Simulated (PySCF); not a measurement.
PySCF input (M06-2X/def2-TZVPD):

```python
from pyscf import gto, scf, dft

mol = gto.M(
    atom='''
    Tl    0.00000000    0.00000000    0.00000000
    ''',
    basis='def2-tzvpd',
    ecp='def2-tzvp',
    charge=-1,
    spin=2,
    symmetry='D2h',
    verbose=4,
)

mf = dft.UKS(mol, xc='m062x').density_fit(auxbasis='def2-universal-jkfit')
mf.grids.level = 4
mf.conv_tol = 1e-9
mf.max_cycle = 100
mf.max_memory = 1500
mf.kernel()
if not mf.converged:
    mf = mf.newton()
    mf.kernel(mf.make_rdm1())
mf.analyze()
```

Output:

```
PySCF version 2.14.0

[INPUT] verbose = 4
[INPUT] num. atoms = 1
[INPUT] num. electrons = 22
[INPUT] charge = -1
[INPUT] spin (= nelec alpha-beta = 2S) = 2
[INPUT] symmetry D2h subgroup None
[INPUT] Mole.unit = angstrom
[INPUT] Symbol           X                Y                Z      unit          X                Y                Z       unit  Magmom
[INPUT]  1 Tl     0.000000000000   0.000000000000   0.000000000000 AA    0.000000000000   0.000000000000   0.000000000000 Bohr   0.0

nuclear repulsion = 0
point group symmetry = SO3, use subgroup D2h
symmetry origin: [0. 0. 0.]
symmetry axis x: [1. 0. 0.]
symmetry axis y: [0. 1. 0.]
symmetry axis z: [0. 0. 1.]
num. orbitals of irrep Ag = 15
num. orbitals of irrep B1g = 4
num. orbitals of irrep B2g = 4
num. orbitals of irrep B3g = 4
num. orbitals of irrep Au = 2
num. orbitals of irrep B1u = 9
num. orbitals of irrep B2u = 9
num. orbitals of irrep B3u = 9
number of shells = 18
number of NR pGTOs = 97
number of NR cGTOs = 56
basis = def2-tzvpd
ecp = def2-tzvp

******** <class 'pyscf.df.df_jk.DFSymAdaptedUKS'> ********
method = DFSymAdaptedUKS
initial guess = minao
damping factor = 0
level_shift factor = 0
DIIS = <class 'pyscf.scf.diis.CDIIS'>
diis_start_cycle = 1
diis_space = 8
diis_damp = 0
SCF conv_tol = 1e-09
SCF conv_tol_grad = None
SCF max_cycles = 100
direct_scf = False
number electrons alpha = 12  beta = 10
XC library pyscf.dft.libxc version 7.1.2
    S. Lehtola, C. Steigemann, M. J. T. Oliveira, and M. A. L. Marques,  SoftwareX 7, 1–5 (2018)
XC functionals = m062x
    Y. Zhao and D. G. Truhlar,  Theor. Chem. Acc. 120, 215 (2008)
    Y. Zhao and D. G. Truhlar,  Theor. Chem. Acc. 120, 215 (2008)
radial grids:
    Treutler-Ahlrichs [JCP 102, 346 (1995); DOI:10.1063/1.469408] (M4) radial grids

becke partition: Becke, JCP 88, 2547 (1988); DOI:10.1063/1.454033
pruning grids: <function nwchem_prune>
grids dens level: 4
symmetrized grids: D2h
atomic radii adjust function: <function treutler_atomic_radii_adjust>
small_rho_cutoff = 0
[...]
beta  HOMO (Ag) = -0.178899101907549  LUMO (B1u) = 0.0973436424492409
  HOMO = 0.0216474486134  LUMO = 0.0973436424492  gap/eV = 2.05980
Extra cycle  E= -172.388025091244  delta_E= -1.98e-11  |g|= 1.08e-06  |ddm|= 2.33e-05
converged SCF energy = -172.388025091244  <S^2> = 2.0058093  2S+1 = 3.0038704
**** SCF Summaries ****
Total Energy =                        -172.388025091244145
Nuclear Repulsion Energy =               0.000000000000000
One-electron Energy =                 -305.871788063073495
Two-electron Energy =                  133.483762971829350
Two-electron Coulomb Energy =          148.434701714332050
DFT Exchange-Correlation Energy =      -14.950938742502704
HOMO-LUMO gap [eV] =                     2.059798350711522
Wave-function symmetry = B3g
alpha occupancy for each irrep:     Ag  B1g  B2g  B3g   Au  B1u  B2u  B3u
                                     4    1    1    1    0    2    2    1
beta  occupancy for each irrep:     Ag  B1g  B2g  B3g   Au  B1u  B2u  B3u
                                     4    1    1    1    0    1    1    1
**** MO energy ****
alpha MO #1 (Ag #1), energy= -4.98436565121276 occ= 1
alpha MO #2 (B3u #1), energy= -2.92474752988537 occ= 1
alpha MO #3 (B1u #1), energy= -2.91763047063563 occ= 1
alpha MO #4 (B2u #1), energy= -2.91763047063563 occ= 1
alpha MO #5 (Ag #2), energy= -0.51740247375078 occ= 1
alpha MO #6 (B1g #1), energy= -0.514667484118027 occ= 1
alpha MO #7 (B2g #1), energy= -0.514667484118033 occ= 1
alpha MO #8 (Ag #3), energy= -0.509803921749624 occ= 1
alpha MO #9 (B3g #1), energy= -0.509803921785088 occ= 1
alpha MO #10 (Ag #4), energy= -0.243804808874418 occ= 1
alpha MO #11 (B1u #2), energy= 0.0216474486134106 occ= 1
alpha MO #12 (B2u #2), energy= 0.0216474486134088 occ= 1
alpha MO #13 (B3u #2), energy= 0.129147908226062 occ= 0
alpha MO #14 (Ag #5), energy= 0.143474412641779 occ= 0
alpha MO #15 (Ag #6), energy= 0.19435007532242 occ= 0
alpha MO #16 (B3g #2), energy= 0.194350078925558 occ= 0
alpha MO #17 (B1g #2), energy= 0.199397570288968 occ= 0
alpha MO #18 (B2g #2), energy= 0.199397570288967 occ= 0
alpha MO #19 (Ag #7), energy= 0.199584277521801 occ= 0
alpha MO #20 (B1u #3), energy= 0.249044135584017 occ= 0
alpha MO #21 (B2u #3), energy= 0.249044135584011 occ= 0
alpha MO #22 (B3u #3), energy= 0.266180575570753 occ= 0
alpha MO #23 (Ag #8), energy= 0.423687180645754 occ= 0
alpha MO #24 (B1g #3), energy= 0.42514799474839 occ= 0
alpha MO #25 (B2g #3), energy= 0.425147994748383 occ= 0
alpha MO #26 (Ag #9), energy= 0.427235529203909 occ= 0
alpha MO #27 (B3g #3), energy= 0.427235530499619 occ= 0
alpha MO #28 (Ag #10), energy= 0.478763639979192 occ= 0
alpha MO #29 (B3u #4), energy= 0.802063433319514 occ= 0
alpha MO #30 (B1u #4), energy= 0.803825484936589 occ= 0
alpha MO #31 (B2u #4), energy= 0.803825484936562 occ= 0
alpha MO #32 (B3u #5), energy= 0.924447976206789 occ= 0
alpha MO #33 (Au #1), energy= 0.937336523803165 occ= 0
alpha MO #34 (B3u #6), energy= 0.937336523626013 occ= 0
alpha MO #35 (B1u #5), energy= 0.938068622923317 occ= 0
alpha MO #36 (B2u #5), energy= 0.938068622923322 occ= 0
alpha MO #37 (B1u #6), energy= 0.938361027008783 occ= 0
alpha MO #38 (B2u #6), energy= 0.938361027008784 occ= 0
alpha MO #39 (Ag #11), energy= 1.14788319131781 occ= 0
alpha MO #40 (Ag #12), energy= 1.15007717925681 occ= 0
alpha MO #41 (B3g #4), energy= 1.15007717981816 occ= 0
alpha MO #42 (B1g #4), energy= 1.15478289187367 occ= 0
alpha MO #43 (B2g #4), energy= 1.15478289187366 occ= 0
alpha MO #44 (B3u #7), energy= 2.35606798756664 occ= 0
alpha MO #45 (B1u #7), energy= 2.36007455139726 occ= 0
alpha MO #46 (B2u #7), energy= 2.36007455139727 occ= 0
alpha MO #47 (B3u #8), energy= 2.36675231154748 occ= 0
alpha MO #48 (Au #2), energy= 2.3667523127538 occ= 0
alpha MO #49 (B1u #8), energy= 2.38111607547788 occ= 0
alpha MO #50 (B2u #8), energy= 2.38111607547787 occ= 0
alpha MO #51 (Ag #13), energy= 2.82122778731238 occ= 0
alpha MO #52 (Ag #14), energy= 34.938179002493 occ= 0
alpha MO #53 (B3u #9), energy= 35.8898961069865 occ= 0
alpha MO #54 (B1u #9), energy= 35.8917406784617 occ= 0
alpha MO #55 (B2u #9), energy= 35.8917406784616 occ= 0
alpha MO #56 (Ag #15), energy= 129.042350509169 occ= 0
beta  MO #1 (Ag #1), energy= -4.98563050618273 occ= 1
beta  MO #2 (B3u #1), energy= -2.92697953891029 occ= 1
beta  MO #3 (B1u #1), energy= -2.91893993918589 occ= 1
beta  MO #4 (B2u #1), energy= -2.9189399391859 occ= 1
beta  MO #5 (Ag #2), energy= -0.514954112857022 occ= 1
beta  MO #6 (B1g #1), energy= -0.511567848243136 occ= 1
beta  MO #7 (B2g #1), energy= -0.511567848243142 occ= 1
beta  MO #8 (Ag #3), energy= -0.502251595755951 occ= 1
beta  MO #9 (B3g #1), energy= -0.502251595755321 occ= 1
beta  MO #10 (Ag #4), energy= -0.178899101907549 occ= 1
beta  MO #11 (B1u #2), energy= 0.0973436424492409 occ= 0
beta  MO #12 (B2u #2), energy= 0.0973436424492435 occ= 0
beta  MO #13 (B3u #2), energy= 0.0998764172482294 occ= 0
beta  MO #14 (Ag #5), energy= 0.120157349217998 occ= 0
beta  MO #15 (B3g #2), energy= 0.162004096489916 occ= 0
beta  MO #16 (Ag #6), energy= 0.162004096934573 occ= 0
beta  MO #17 (B1g #2), energy= 0.16486176455842 occ= 0
beta  MO #18 (B2g #2), energy= 0.16486176455842 occ= 0
beta  MO #19 (Ag #7), energy= 0.168305503374243 occ= 0
beta  MO #20 (B3u #3), energy= 0.243991112902997 occ= 0
beta  MO #21 (B1u #3), energy= 0.263036765133963 occ= 0
beta  MO #22 (B2u #3), energy= 0.263036765133954 occ= 0
beta  MO #23 (Ag #8), energy= 0.39346523949711 occ= 0
beta  MO #24 (B3g #3), energy= 0.394417110987988 occ= 0
beta  MO #25 (Ag #9), energy= 0.394417111628742 occ= 0
beta  MO #26 (B1g #3), energy= 0.394823393186099 occ= 0
beta  MO #27 (B2g #3), energy= 0.394823393186094 occ= 0
beta  MO #28 (Ag #10), energy= 0.461780693097091 occ= 0
beta  MO #29 (B3u #4), energy= 0.788156990314802 occ= 0
beta  MO #30 (B1u #4), energy= 0.790556962749606 occ= 0
beta  MO #31 (B2u #4), energy= 0.790556962749589 occ= 0
beta  MO #32 (B3u #5), energy= 0.946900304844187 occ= 0
beta  MO #33 (B1u #5), energy= 0.949426917085885 occ= 0
beta  MO #34 (B2u #5), energy= 0.949426917085886 occ= 0
beta  MO #35 (Au #1), energy= 0.956515853804527 occ= 0
beta  MO #36 (B3u #6), energy= 0.956515853805747 occ= 0
beta  MO #37 (B1u #6), energy= 0.968788040876555 occ= 0
beta  MO #38 (B2u #6), energy= 0.968788040876559 occ= 0
beta  MO #39 (Ag #11), energy= 1.13556943648197 occ= 0
beta  MO #40 (B3g #4), energy= 1.13556943637955 occ= 0
beta  MO #41 (B1g #4), energy= 1.13583424960479 occ= 0
beta  MO #42 (B2g #4), energy= 1.13583424960478 occ= 0
beta  MO #43 (Ag #12), energy= 1.14045477141137 occ= 0
beta  MO #44 (B3u #7), energy= 2.3485776390921 occ= 0
beta  MO #45 (B1u #7), energy= 2.35009520069246 occ= 0
beta  MO #46 (B2u #7), energy= 2.35009520069247 occ= 0
```
